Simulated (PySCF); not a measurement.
C2H6Al2F4O2, neutral, multiplicity 1.

```xyz
16

Al     0.0000     0.0000     1.3774
Al     0.0000     0.0000    -1.3774
O     -0.4560     1.1171     0.0000
C     -0.4719     2.5530     0.0000
H      0.0511     2.9205     0.8948
H     -1.5120     2.9093     0.0000
H      0.0511     2.9205    -0.8948
F      1.2430     0.6884     2.2389
F     -1.2430    -0.6884     2.2389
O      0.4560    -1.1171     0.0000
C      0.4719    -2.5530     0.0000
H     -0.0511    -2.9205    -0.8948
H     -0.0511    -2.9205     0.8948
H      1.5120    -2.9093     0.0000
F      1.2430     0.6884    -2.2389
F     -1.2430    -0.6884    -2.2389
```

Geometry optimised at r2SCAN-D4/def2-SVP. The isomer is the one that the SMILES or the coordinates give; other isomers of the formula were not compared. The values are those of a single conformer.

The numbers are results of KT2/pcSseg-1 (PySCF), not measurements. Non-relativistic, no solvent.

Computed absolute GIAO shielding of each atom: isotropic value and principal components (ppm):
```json
[
 {"atom": "Al1", "σ(iso)": "514.7", "σ11": "468.1", "σ22": "508.1", "σ33": "568.0", "span": "99.8"},
 {"atom": "Al2", "σ(iso)": "514.7", "σ11": "468.1", "σ22": "508.1", "σ33": "568.0", "span": "99.8"},
 {"atom": "O3", "σ(iso)": "313.0", "σ11": "288.3", "σ22": "316.0", "σ33": "334.8", "span": "46.5"},
 {"atom": "C4", "σ(iso)": "125.8", "σ11": "92.2", "σ22": "100.4", "σ33": "184.8", "span": "92.6"},
 {"atom": "H5", "σ(iso)": "27.2", "σ11": "22.3", "σ22": "25.4", "σ33": "34.0", "span": "11.8"},
 {"atom": "H6", "σ(iso)": "27.3", "σ11": "23.0", "σ22": "24.3", "σ33": "34.7", "span": "11.8"},
 {"atom": "H7", "σ(iso)": "27.2", "σ11": "22.3", "σ22": "25.4", "σ33": "34.0", "span": "11.8"},
 {"atom": "F8", "σ(iso)": "378.6", "σ11": "325.9", "σ22": "358.0", "σ33": "451.8", "span": "125.9"},
 {"atom": "F9", "σ(iso)": "378.6", "σ11": "325.9", "σ22": "358.0", "σ33": "451.8", "span": "125.9"},
 {"atom": "O10", "σ(iso)": "313.0", "σ11": "288.3", "σ22": "316.0", "σ33": "334.8", "span": "46.5"},
 {"atom": "C11", "σ(iso)": "125.8", "σ11": "92.2", "σ22": "100.4", "σ33": "184.8", "span": "92.6"},
 {"atom": "H12", "σ(iso)": "27.2", "σ11": "22.3", "σ22": "25.4", "σ33": "34.0", "span": "11.8"},
 {"atom": "H13", "σ(iso)": "27.2", "σ11": "22.3", "σ22": "25.4", "σ33": "34.0", "span": "11.8"},
 {"atom": "H14", "σ(iso)": "27.3", "σ11": "23.0", "σ22": "24.3", "σ33": "34.7", "span": "11.8"},
 {"atom": "F15", "σ(iso)": "378.6", "σ11": "325.9", "σ22": "358.0", "σ33": "451.8", "span": "125.9"},
 {"atom": "F16", "σ(iso)": "378.6", "σ11": "325.9", "σ22": "358.0", "σ33": "451.8", "span": "125.9"}
]
```
